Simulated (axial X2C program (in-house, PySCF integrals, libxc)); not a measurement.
How the levels of CfOH⁺ (f9 s1 orbitals) move with the bond length

Computed with an axial X2C code built on PySCF integrals: two-component X2C with atomic mean-field Coulomb and Gaunt terms, basis Cf dyall-v3z, O dyall-v3z, H dyall-v3z (cores contracted in-house). Orbitals come from Hartree–Fock averaged over the configuration Cf f9 s1; CI then distributes these electrons over the f, s shells of Cf.

At Cf–O–H held linear, bonds 1.968 and 0.950 Å (the second held):

```tsv
Ω	energy (cm⁻¹)	g∥	configuration
8	0	21.54	100% f9 s1
7	846	18.47	100% f9 s1
6	1520	15.68	100% f9 s1
5	1979	13.06	100% f9 s1
4	2234	10.54	100% f9 s1
3	2338	8.00	100% f9 s1
0	2342	0.00	100% f9 s1
1	2348	2.72	100% f9 s1
2	2357	5.39	100% f9 s1
7	3078	17.86	100% f9 s1
6	3817	15.19	100% f9 s1
5	4342	12.56	100% f9 s1
4	4677	10.02	100% f9 s1
3	4866	7.52	100% f9 s1
```

g∥ is the magnitude of 2⟨Lz + ge Sz⟩ for the +Ω component. The lowest 14 levels at most are listed.

At Cf–O–H held linear, bonds 2.047 and 0.950 Å (the second held):

```json
{"Ω": "8", "energy (cm⁻¹)": "0", "g∥": "21.53", "configuration": "100% f9 s1"}
{"Ω": "7", "energy (cm⁻¹)": "759", "g∥": "18.52", "configuration": "100% f9 s1"}
{"Ω": "6", "energy (cm⁻¹)": "1362", "g∥": "15.73", "configuration": "100% f9 s1"}
{"Ω": "5", "energy (cm⁻¹)": "1782", "g∥": "13.10", "configuration": "100% f9 s1"}
{"Ω": "4", "energy (cm⁻¹)": "2029", "g∥": "10.54", "configuration": "100% f9 s1"}
{"Ω": "3", "energy (cm⁻¹)": "2144", "g∥": "7.98", "configuration": "100% f9 s1"}
{"Ω": "2", "energy (cm⁻¹)": "2182", "g∥": "5.37", "configuration": "100% f9 s1"}
{"Ω": "0", "energy (cm⁻¹)": "2185", "g∥": "0.00", "configuration": "100% f9 s1"}
{"Ω": "1", "energy (cm⁻¹)": "2186", "g∥": "2.70", "configuration": "100% f9 s1"}
{"Ω": "7", "energy (cm⁻¹)": "3020", "g∥": "17.84", "configuration": "100% f9 s1"}
{"Ω": "6", "energy (cm⁻¹)": "3684", "g∥": "15.19", "configuration": "100% f9 s1"}
{"Ω": "5", "energy (cm⁻¹)": "4161", "g∥": "12.57", "configuration": "100% f9 s1"}
{"Ω": "4", "energy (cm⁻¹)": "4475", "g∥": "10.03", "configuration": "100% f9 s1"}
{"Ω": "3", "energy (cm⁻¹)": "4667", "g∥": "7.52", "configuration": "100% f9 s1"}
```

The lowest level lies 764 cm⁻¹ above the lowest at the first distance.

(1) How does the gap from the lowest to the fifth level change between the two distances?

There is no dynamic correlation: spin–orbit spacings and, for f shells, spacings inside one term are the most reliable numbers, splittings between terms come out too wide, and energies between configurations are not reliable, so the lowest level need not be the ground state of the molecule. At most 4 roots were kept for each Ω > 0 (twice that for Ω = 0) within 2.2 eV of the lowest, so higher up levels can be missing between those listed; levels with Ω > 0 are doubly degenerate and listed once, Ω = 0 levels singly. The molecule was held linear; bending was not examined.

Answers

(1) From 2234 to 2029 cm⁻¹, a factor of 0.91.

Of two timed runs behind this (inputs of 3 atoms), the shorter took 4.5 s of wall time and the longer 4.9 s, on one thread of Arm Neoverse N1. The hosts were shared, so the times are rough.
